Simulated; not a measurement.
AlH4SbSi (`[AlH]1[SiH2][SbH]1`). Charge 0, multiplicity 1. Sb takes the def2 core potential.

Cartesian coordinates in Å:
```
Al -0.137 -0.238 1.269
Si -0.561 0.571 -0.900
Sb 0.998 -1.533 -0.665
H -0.159 -0.150 2.844
H -0.024 1.747 -1.636
H -1.814 0.099 -1.545
H 1.696 -0.496 0.634
```

Question: What are the harmonic wavenumbers in cm⁻¹ at PBE0-D4/def2-TZVP (finite differences of forces, unscaled)? (Estimate.)

Answer: the program gave: 247, 277, 378, 389, 437, 455, 463, 538, 586, 798, 932, 1609, 1948, 2200, 2225.

Question: Is this a minimum?

Answer: Yes, all 15 modes are real.

Question: Give the ideal-gas thermochemistry at 298.15 K and 1 bar (rigid rotor, harmonic oscillator; point group C1, symmetry number 1).

Answer: Zero-point energy 80.6 kJ/mol; H(298) − E = 98.1 kJ/mol; entropy 325.7 J/(mol·K), of which translation 173.7, rotation 113.8, vibration 38.2; G(298) − E = 1.0 kJ/mol.

Question: And at 400, 500, 600, 800 and 1000 K?

Answer: 
| T (K) | H − E (kJ/mol) | S (J/mol/K) | G − E (kJ/mol) |
| --- | --- | --- | --- |
| 400 | 108.1 | 354.5 | -33.7 |
| 500 | 119.1 | 378.8 | -70.4 |
| 600 | 130.8 | 400.2 | -109.3 |
| 800 | 155.9 | 436.3 | -193.1 |
| 1000 | 182.9 | 466.3 | -283.5 |

Question: Rotational constants (cm⁻¹)?

Answer: 0.1747, 0.07583, 0.05443.

Wall times of runs on this molecule (7 atoms): PBE0-D4/def2-TZVP relaxation, 25 s; PBE0-D4/def2-TZVP vibrational analysis, 95 s. They ran on 2 threads of AMD EPYC 7B13. The hosts were shared, so the times are rough. The program was a development build.
